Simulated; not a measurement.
All-electron atom: Np47+ in [Kr] 4d10 (the NIST ground configuration). Calculated with a radial shooting solver on a logarithmic mesh with Libxc functionals: scalar-relativistic Kohn-Sham, BLYP, spin-polarised, spherical densities, finite nucleus; Fermi nuclear charge, rms radius 5.7436 fm.

Normalised radial functions P(r) = r R(r), r in bohr:

r              4s       4d
0.00169    0.4428   0.0003
0.002461   0.5302   0.0008
0.003613   0.6042   0.0021
0.005305   0.6288   0.0057
0.007726   0.5536   0.0151
0.01134    0.3131   0.0398
0.01665   -0.1234   0.1007
0.02426   -0.6469   0.2341
0.03561   -0.9483   0.5002
0.05186   -0.5438   0.9004
0.07614    0.6257   1.2691
0.1118     1.3634   1.0739
0.1628     0.1831  -0.1226
0.239     -1.8706  -1.6877
0.3509    -1.9087  -1.9041
0.5111    -0.6178  -0.8317
0.7504    -0.0521  -0.1151
1.093     -0.0008  -0.0036
1.605     0.0000  0.0000

4s: eigenvalue -3401.8 eV, 3 radial nodes at r = 0.0152, 0.0631, 0.168 bohr, <r> = 0.297 bohr, 90 % of the charge inside 0.421 bohr. 4d: eigenvalue -2667.4 eV, 1 radial node at r = 0.158 bohr, <r> = 0.313 bohr, 90 % of the charge inside 0.457 bohr.

The calculation behind this needed 0.22 s of wall time on one thread (processor not recorded).
